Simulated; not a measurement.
Two members of one family (Series BX3), computed with an electronic-structure code in the gas phase. The two geometries come from different levels. Binding counts from free atoms in the multiplicity of their measured ground term, without zero-point energy. The structures are stationary points that may keep the symmetry of their start.

First: BH3 (singlet, charge 0, r2SCAN-D4/def2-TZVP geometry).

Cartesian coordinates in Å:
```
B 0.0000 0.0000 0.0003
H -0.1894 1.1725 -0.1070
H -0.5151 -0.7593 -0.7616
H 0.7046 -0.4132 0.8682
```

| level | HOMO (eV) | LUMO (eV) | gap (eV) | binding per atom (eV) |
| --- | --- | --- | --- | --- |
| revPBE-D4/def2-TZVP | -8.46 | -2.93 | 5.54 | 2.99 |
| r2SCAN-D4/def2-TZVP | -8.82 | -2.53 | 6.29 | 3.06 |
| r2SCANh-D4/def2-TZVP | -9.35 | -2.16 | 7.18 | 3.05 |
| HSE06-D4/def2-TZVP | -9.51 | -2.33 | 7.18 | 3.03 |
| LC-ωPBE/def2-TZVP | -12.90 | 0.41 | 13.31 | 3.03 |

Second: BF3 (singlet, charge 0, PBE-D4/def2-TZVP geometry).

```xyz
4

B     0.0000    0.0000    0.0000
F    -0.4204    0.3407   -1.2099
F     0.0701    0.9131    0.9586
F     0.3503   -1.2538    0.2512
```

Task: Estimate how these quantities change from the first to the second (second minus first).

Result: 
```
               level  Δ HOMO (eV)  Δ LUMO (eV)  Δ gap (eV)  Δ binding per atom (eV)
 revPBE-D4/def2-TZVP        -1.45         2.57        4.02                     2.05
 r2SCAN-D4/def2-TZVP        -1.74         2.59        4.33                     2.07
r2SCANh-D4/def2-TZVP        -2.04         2.59        4.63                     2.01
  HSE06-D4/def2-TZVP        -2.31         2.38        4.70                     2.04
   LC-ωPBE/def2-TZVP        -2.19         1.94        4.12                     2.09
```

Time and hardware: 21 timed runs behind this (inputs of 4 atoms) took 0.3 to 10 s of wall time each (median 1.7 s), on 2 threads of Intel Xeon Platinum 8259CL. Among them: LC-wPBE/def2-TZVP single point (2 runs), 0.35 to 1.7 s each; r2SCAN-D4/def2-TZVP single point (6 runs), 0.75 to 6 s each; r2SCAN-D4/def2-TZVP relaxation, 2.2 s; PBE-D4/def2-TZVP relaxation, 10 s. Each time covers all that its run computed. The hosts were shared with other jobs. The program was a development build.
